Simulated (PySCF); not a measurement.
NICS in rings of unrelated molecules.

NICS = −σ at a ghost point: NICS(0) at the centroid of the ring atoms, NICS(1) 1 Å to either side along the normal of their mean plane, zz for the tensor component along that normal. Level: GIAO PBE0/pcSseg-1 (PySCF, non-relativistic, gas phase) on the GFN2-xTB geometries, one conformer each. Atom numbers follow the mapped SMILES.

Question: Order these rings by mean NICS(1)zz, lowest (most negative) first (ppm).
A. ring Si6–C7–C8 in `[CH:1]#[C:2][C:3]#[C:4][CH2:5][Si@@H:6]1[CH2:7][C@H:8]1[F:9]`
B. ring C3–C4–O5–C6–C7–O8 in `[O:1]=[CH:2][C:3]1=[CH:4][O:5][CH:6]=[CH:7][O:8]1`
C. ring C2–C3–C4–C5–N6–N7 in `[SiH3:1][C@H:2]1[CH2:3][CH2:4][CH2:5][NH:6][N:7]1[SiH3:8]`
D. ring C2–C3–C4–C5–C9–C10 in `[O:1]=[C:2]1[CH2:3][CH2:4][CH:5]([CH:6]2[CH2:7][CH2:8]2)[CH2:9][CH2:10]1`
E. ring C7–C8–C9 in `[SiH3:1]/[CH:2]=[C:3](/[Cl:4])[S:5][SiH2:6][CH:7]1[CH2:8][CH2:9]1`
F. ring C2–C3–P4–C5–C6–N7 in `[F:1][c:2]1[cH:3][p:4][cH:5][cH:6][n:7]1`
G. ring Si2–S5–C6–C7–S8 in `[OH:1][Si:2]1([O:3][SiH3:4])[S:5][CH:6]=[CH:7][S:8]1`

Answer: F (-25.6), E (-22.6), A (-15.3), G (-4.6), C (1.1), D (3.2), B (24.7).

| SMILES | ring | NICS(0) | NICS(1) | NICS(1)zz | HOMA | rms pucker (Å) | ring atoms with four or more neighbours |
| --- | --- | --- | --- | --- | --- | --- | --- |
| Fc1cpccn1 | 6-membered ring with N and P; formal bonds all aromatic | -7.5 | -10.4 | -25.6 | 0.93 | 0.00 | 0 |
| [SiH3]/C=C(/Cl)S[SiH2]C1CC1 | 3-membered carbocycle; formal bonds all single | -45.1 | -8.6 | -22.6 | – | 0.00 | 3 |
| C#CC#CC[Si@@H]1C[C@H]1F | 3-membered ring with Si; formal bonds all single | -21.6 | -7.2 | -15.3 | – | 0.00 | 3 |
| O[Si]1(O[SiH3])SC=CS1 | 5-membered ring with 2 S and Si; formal bonds 1 double, 4 single | -8.0 | -4.9 | -4.6 | – | 0.03 | 1 |
| [SiH3][C@H]1CCCNN1[SiH3] | 6-membered ring with 2 N; formal bonds all single | -2.0 | -1.7 | 1.1 | – | 0.25 | 4 |
| O=C1CCC(C2CC2)CC1 | 6-membered carbocycle; formal bonds all single | -0.6 | -1.7 | 3.2 | – | 0.23 | 5 |
| O=CC1=COC=CO1 | 6-membered ring with 2 O; formal bonds 2 double, 4 single | 10.4 | 6.4 | 24.7 | -0.76 | 0.00 | 0 |

NICS(0) gives another order. The isotropic NICS(1) ties some rings at the printed digit and otherwise keeps the order. HOMA uses Krygowski's 1993 parameters; it is left out where a ring has a four-coordinate atom, a triple bond, no multiple bond or a kind of bond without parameters. NICS(1) and NICS(1)zz are means over the two faces.

Timing: 7 timed runs behind this (PBE0/pcSseg-1 NMR shielding; inputs of 10 to 24 atoms) took 15 s to 2.6 min of wall time each (median 52 s), on one thread of AMD EPYC 9R45 or Arm Neoverse N1 (where recorded). Some machines were shared with other jobs, which can slow a run.
